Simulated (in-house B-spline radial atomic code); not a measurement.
Successive ionisation energies of plutonium; each step leads to the configuration of the next row (after the last: [Xe] 4f14 5d3). Dirac energy differences include first-order Breit, QED and recoil terms. NIST's values go from ground level to ground level; the uncertainty of those that are theory runs from under 0.1 % in few-electron ions to several per cent in heavy many-electron ones. Computed with a radial B-spline atomic code at the basis-set limit: Dirac-Hartree-Fock, average of the configuration, finite nuclei.

```
  ion       configuration  ionisation energy (eV)  tabulated value (eV)    tabulated kind  computed minus tabulated (eV)  highest orbital  largest mean radius (bohr)
Pu14+  [Xe] 4f14 5d10 6s2                   258.2                   258  tabulated theory                            0.2            6s1/2                      1.2283
Pu15+  [Xe] 4f14 5d10 6s1                   277.6                   278  tabulated theory                           -0.4            6s1/2                      1.2138
Pu16+      [Xe] 4f14 5d10                       ?                     ?  tabulated theory                              ?                ?                           ?
Pu17+       [Xe] 4f14 5d9                   421.5                   416  tabulated theory                            5.5            5d5/2                      0.7957
Pu18+       [Xe] 4f14 5d8                   449.9                   444  tabulated theory                            5.9            5d5/2                     0.78737
Pu19+       [Xe] 4f14 5d7                   478.6                   474  tabulated theory                            4.6            5d5/2                     0.77932
Pu20+       [Xe] 4f14 5d6                   507.8                   503  tabulated theory                            4.8            5d5/2                     0.77153
Pu21+       [Xe] 4f14 5d5                       ?                     ?  tabulated theory                              ?                ?                           ?
Pu22+       [Xe] 4f14 5d4                   567.5                   575  tabulated theory                           -7.5            5d5/2                     0.75666
```

(1) Fill in the row of Pu16+.

(2) Fill in the row of Pu21+.

Where a p, d or f electron is removed, the computed value is a mean over both j, so part of the spin-orbit splitting enters the gap to the tabulated one, beside averaging over terms, missing correlation and the tabulated value's own uncertainty.

Results:

(1) ionisation energy (eV): 393.7; tabulated value (eV): 389; computed minus tabulated (eV): 4.7; highest orbital: 5d5/2; largest mean radius (bohr): 0.80476.

(2) ionisation energy (eV): 537.4; tabulated value (eV): 532; computed minus tabulated (eV): 5.4; highest orbital: 5d5/2; largest mean radius (bohr): 0.76398.

Run times: 10 timed runs behind this took 1.1 to 1.9 s of wall time each (median 1.4 s), on one thread (processor not recorded).
